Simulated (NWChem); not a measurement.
Molecule: C2H9AlO; SMILES of its parts O.[CH3][AlH][CH3]

```xyz
13

Al    -0.1895     0.0798     0.4770
H      0.1852     0.0498     2.0482
C     -0.9045     1.7592    -0.2620
H     -0.3516     2.6479     0.0869
H     -1.9549     1.9043     0.0466
H     -0.8952     1.7749    -1.3653
C     -0.7287    -1.6384    -0.3505
H     -0.6708    -1.6272    -1.4539
H     -1.7835    -1.8603    -0.1088
H     -0.1498    -2.5087     0.0065
O      1.7696     0.0612    -0.1497
H      1.9832    -0.7564    -0.6194
H      2.3745     0.1142     0.6024
```
Atoms are numbered in this order, from 1.

Level: PBE0/def2-SVP (NWChem), optimised geometry, unscaled harmonic frequencies. 

Question: List the harmonic frequencies with IR intensities, and the thermochemistry.

Answer: 
```tsv
frequency (cm⁻¹)	IR intensity (km/mol)
86	38.9
94	0.7
108	0.1
143	6.5
153	10.1
179	1.3
362	14.3
401	285.8
441	37.4
512	31.9
558	4.2
588	12.8
648	15.6
682	7.9
734	133.2
749	200.3
778	307.9
1210	36.7
1213	28.4
1422	0.6
1426	0.2
1431	2.5
1435	1.6
1608	87.0
1826	301.6
3026	10.1
3035	7.2
3119	16.7
3121	13.8
3127	14.9
3137	15.4
3827	85.1
3924	154.6
```

| Property | Value |
|---|---|
| zero-point energy | 64.4 kcal/mol |
| thermal correction to the enthalpy at 298.15 K (with zero-point energy) | 70.7 kcal/mol |
| heat capacity Cv | 30.1 cal/(mol K) |
| entropy at 298.15 K and 1 atm (symmetry number 1) | 89.4 cal/(mol K) |
| dipole moment | 4.30 D |

Rigid rotor and harmonic oscillator; modes under 100 cm⁻¹ make the entropy uncertain.
